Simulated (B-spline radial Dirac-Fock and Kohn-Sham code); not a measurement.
**Electron momentum distribution of Sg⁹⁶⁺: Compton profiles**

System: Sg⁹⁶⁺, 1s2 2s2 2p6 (predicted ground configuration).

The computed values come from a B-spline atomic structure program: the impulse approximation on Dirac-Fock densities. pz is in atomic units of momentum; subshell profiles are per electron, for a selection of subshells; open shells are spread over both j values by their weights.

```tsv
pz	J total	J 1s1/2	J 2s1/2	J 2p1/2	J 2p3/2
0	0.1234	0.00580	0.0209	0.00980	0.0126
1.8	0.1231	0.00580	0.0207	0.00980	0.0126
2	0.1231	0.00580	0.0207	0.00980	0.0126
2.5	0.1229	0.00580	0.0206	0.00980	0.0126
3	0.1227	0.00579	0.0205	0.00980	0.0126
4	0.1221	0.00578	0.0203	0.00980	0.0126
5	0.1214	0.00578	0.0199	0.00980	0.0126
7	0.1195	0.00575	0.0191	0.00979	0.0126
10	0.1155	0.00570	0.0174	0.00974	0.0125
15	0.1060	0.00557	0.0139	0.00955	0.0120
20	0.09378	0.00541	0.0102	0.00915	0.0111
30	0.06697	0.00497	0.00452	0.00767	0.00816
40	0.04446	0.00444	0.00170	0.00576	0.00516
60	0.01973	0.00334	0.000509	0.00270	0.00166
100	0.005984	0.00167	0.000411	0.000559	0.000174
```

J(0) = 0.1234. The 2p3/2 subshell gives the largest part, 41 %.

Mean momentum ⟨p⟩ by subshell (a.u.): 1s1/2 152, 2s1/2 54.4, 2p1/2 69.3, 2p3/2 49.9.
